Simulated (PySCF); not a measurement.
Isomers of C6H13NO2Si, one GFN2-xTB conformer each. Single-point energies are computed at PBE0/pcSseg-1 (PySCF, gas phase, no added dispersion term), electronic only.

Question: Rank them by PBE0/pcSseg-1 energy, lowest first (kcal/mol).
A. `[CH3:1][CH:2]([CH3:3])[C@@H:4]1[CH2:5][Si@@H:6]([C:7]([NH2:8])=[O:9])[O:10]1` with C1–C2–C4–C5 167°, C5–Si6–C7–N8 77°, Si6–C7–N8–H 176° and 6°, C2–C4–C5–Si6 -110°, C4–C5–Si6–C7 -115°, C5–Si6–O10–C4 8°, C2–C4–O10–Si6 111°
B. `[CH2:1]=[CH:2][O:3][SiH2:4][CH2:5][C:6](=[O:7])[N:8]([CH3:9])[CH3:10]` with C1–C2–O3–Si4 0°, C2–O3–Si4–C5 180°, O3–Si4–C5–C6 178°, Si4–C5–C6–O7 5°, C5–C6–N8–C9 2°
C. `[H]/[N:10]=[CH:9]/[C:6]([SiH2:5][C:3]([O:2][CH3:1])=[O:4])([CH3:7])[CH3:8]` with C1–O2–C3–O4 0°, O2–C3–Si5–C6 119°, C3–Si5–C6–C7 66°, Si5–C6–C9–N10 -96°
D. `[CH3:1][CH2:2][C@@:3]1(/[CH:4]=[N:5]/[CH3:6])[CH2:7][O:8][SiH2:9][O:10]1` with C1–C2–C3–C4 57°, C2–C3–C4–N5 72°, C2–C3–C7–O8 141°, C3–C7–O8–Si9 -17°, C7–O8–Si9–O10 6°, O8–Si9–O10–C3 8°
E. `[CH3:1]/[CH:2]=[CH:3]/[Si@@H:4]([NH:5][CH3:6])[O:7][C:8]([CH3:9])=[O:10]` with C2–C3–Si4–N5 129°, C3–Si4–N5–C6 164°, C3–Si4–O7–C8 59°, Si4–O7–C8–C9 -179°
F. `[CH3:1][C:2](=[O:3])[NH:4][SiH:5]1[CH2:6][CH2:7][O:8][CH2:9][CH2:10]1` with C1–C2–N4–Si5 -178°, C2–N4–Si5–C6 178°, N4–Si5–C6–C7 163°, Si5–C6–C7–O8 -58°, C6–C7–O8–C9 74°, C7–O8–C9–C10 -72°

Answer: E (0.0), F (8.1), A (15.4), D (19.5), B (28.7), C (50.9).

As drawn, the lowest has an Si–O bond and a C=C bond outside aromatic rings, which the highest lacks; the highest has a C=N bond, which the lowest lacks. GFN2-xTB itself gives, in the same order: 28.0, 34.0, 43.2, 0.0, 30.6, 81.6. GFN2-xTB puts CC[C@@]1(/C=N/C)CO[SiH2]O1 lowest instead; measured from each level's own lowest isomer, the values differ by up to 30.7 kcal/mol ([H]/N=C/C(C)(C)[SiH2]C(=O)OC: 81.6 against 50.9).

Question: Which frontier levels, dipoles and rotational constants go with these structures?

Answer: 
```csv
SMILES,"HOMO (eV, PBE0/pcSseg-1)",LUMO (eV),dipole (D),"A, B, C (MHz)"
C/C=C/[Si@@H](NC)OC(C)=O,-6.77,-0.15,2.10,"1173, 811.5, 512.6"
CC(=O)N[SiH]1CCOCC1,-7.20,0.41,3.29,"2779, 625.1, 551.3"
CC(C)[C@@H]1C[Si@@H](C(N)=O)O1,-6.97,-0.71,3.18,"2987, 550.5, 514.2"
CC[C@@]1(/C=N/C)CO[SiH2]O1,-7.28,-0.31,1.23,"1542, 889.3, 696.9"
C=CO[SiH2]CC(=O)N(C)C,-6.69,0.64,4.33,"3737, 450.2, 407.2"
[H]/N=C/C(C)(C)[SiH2]C(=O)OC,-7.33,-0.62,1.50,"1819, 703.6, 642.4"
```

Timing: 6 timed runs behind this (PBE0/pcSseg-1 NMR shielding; inputs of 23 atoms) took 57 s to 3 min of wall time each (median 97 s), on one thread of various Arm Neoverse and Intel Xeon processors. The hosts were shared with other jobs, which can slow a run.
